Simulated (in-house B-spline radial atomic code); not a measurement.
U⁶⁺. Computed with a B-spline radial atomic code. Model: all-electron spherical atom, spin shells full or empty, radial basis limit, no spin-orbit coupling, Breit or QED, empty-state partial waves extrapolated as (l+1/2)^-4, RPA, G0W0 and static COHSEX of the highest shell as one setting changes (uncorrelated shells keep exact exchange).

Without the two-electron picture change, core correlation of heavy ions comes too large.

Given: element U; charge 6; filled core Xe; hamiltonian one-electron scalar X2C; mean-field start HSE06; highest l of empty states 9; nuclear rms radius 5.8571 fm; highest mean-field shell 6p.

Shell: 4f 7 7, 5d 5 5, 6s 1 1, 6p 3 3 (electrons up and down).

```json
{"lowest nl shells left uncorrelated": "0", "RPA correlation energy (hartree)": "-7.8556", "G0W0 level (eV)": "-93.304", "G0W0 minus most complete (meV)": "0", "COHSEX level (eV)": "-96.209", "linearised minus solved G0W0 (meV)": "-25.9"}
{"lowest nl shells left uncorrelated": "1", "RPA correlation energy (hartree)": "-7.5676", "G0W0 level (eV)": "-93.304", "G0W0 minus most complete (meV)": "0.3", "COHSEX level (eV)": "-96.209", "linearised minus solved G0W0 (meV)": "-25.9"}
{"lowest nl shells left uncorrelated": "2", "RPA correlation energy (hartree)": "-7.3424", "G0W0 level (eV)": "-93.304", "G0W0 minus most complete (meV)": "0.4", "COHSEX level (eV)": "-96.209", "linearised minus solved G0W0 (meV)": "-25.9"}
{"lowest nl shells left uncorrelated": "3", "RPA correlation energy (hartree)": "-6.6947", "G0W0 level (eV)": "-93.303", "G0W0 minus most complete (meV)": "1.2", "COHSEX level (eV)": "-96.207", "linearised minus solved G0W0 (meV)": "-25.8"}
{"lowest nl shells left uncorrelated": "4", "RPA correlation energy (hartree)": "-6.491", "G0W0 level (eV)": "-93.303", "G0W0 minus most complete (meV)": "0.8", "COHSEX level (eV)": "-96.208", "linearised minus solved G0W0 (meV)": "-25.8"}
{"lowest nl shells left uncorrelated": "5", "RPA correlation energy (hartree)": "?", "G0W0 level (eV)": "?", "G0W0 minus most complete (meV)": "?", "COHSEX level (eV)": "?", "linearised minus solved G0W0 (meV)": "?"}
{"lowest nl shells left uncorrelated": "6", "RPA correlation energy (hartree)": "-4.784", "G0W0 level (eV)": "-93.299", "G0W0 minus most complete (meV)": "4.9", "COHSEX level (eV)": "-96.198", "linearised minus solved G0W0 (meV)": "-25.8"}
{"lowest nl shells left uncorrelated": "7", "RPA correlation energy (hartree)": "-4.5984", "G0W0 level (eV)": "-93.304", "G0W0 minus most complete (meV)": "0.5", "COHSEX level (eV)": "-96.206", "linearised minus solved G0W0 (meV)": "-25.8"}
{"lowest nl shells left uncorrelated": "8", "RPA correlation energy (hartree)": "-4.0367", "G0W0 level (eV)": "-93.332", "G0W0 minus most complete (meV)": "-28.1", "COHSEX level (eV)": "-96.27", "linearised minus solved G0W0 (meV)": "-26.2"}
{"lowest nl shells left uncorrelated": "9", "RPA correlation energy (hartree)": "-3.059", "G0W0 level (eV)": "-93.304", "G0W0 minus most complete (meV)": "0.4", "COHSEX level (eV)": "-96.22", "linearised minus solved G0W0 (meV)": "-25.8"}
{"lowest nl shells left uncorrelated": "10", "RPA correlation energy (hartree)": "-1.643", "G0W0 level (eV)": "-93.203", "G0W0 minus most complete (meV)": "101.2", "COHSEX level (eV)": "-96.028", "linearised minus solved G0W0 (meV)": "-24.7"}
{"lowest nl shells left uncorrelated": "11", "RPA correlation energy (hartree)": "-1.5104", "G0W0 level (eV)": "-93.203", "G0W0 minus most complete (meV)": "101.3", "COHSEX level (eV)": "-96.034", "linearised minus solved G0W0 (meV)": "-24.6"}
{"lowest nl shells left uncorrelated": "12", "RPA correlation energy (hartree)": "-1.0992", "G0W0 level (eV)": "-93.191", "G0W0 minus most complete (meV)": "112.9", "COHSEX level (eV)": "-96.033", "linearised minus solved G0W0 (meV)": "-24.9"}
{"lowest nl shells left uncorrelated": "13", "RPA correlation energy (hartree)": "?", "G0W0 level (eV)": "?", "G0W0 minus most complete (meV)": "?", "COHSEX level (eV)": "?", "linearised minus solved G0W0 (meV)": "?"}
{"lowest nl shells left uncorrelated": "14", "RPA correlation energy (hartree)": "-0.23096", "G0W0 level (eV)": "-93.045", "G0W0 minus most complete (meV)": "259.6", "COHSEX level (eV)": "-95.559", "linearised minus solved G0W0 (meV)": "-25.7"}
```

(1) What follows for lowest nl shells left uncorrelated = 13?

(2) What follows for lowest nl shells left uncorrelated = 5?

Results:

(1) RPA correlation energy -0.32788 hartree; G0W0 level -92.793 eV; G0W0 minus most complete 511.5 meV; COHSEX level -95.315 eV; linearised minus solved G0W0 -22.4 meV.

(2) RPA correlation energy -5.8557 hartree; G0W0 level -93.308 eV; G0W0 minus most complete -3.7 meV; COHSEX level -96.219 eV; linearised minus solved G0W0 -25.9 meV.

Timing: 15 timed runs behind this took 2.5 to 10 s of wall time each (median 6.1 s), on one thread of Arm Neoverse N1. The hosts were shared with other jobs, which can slow a run.
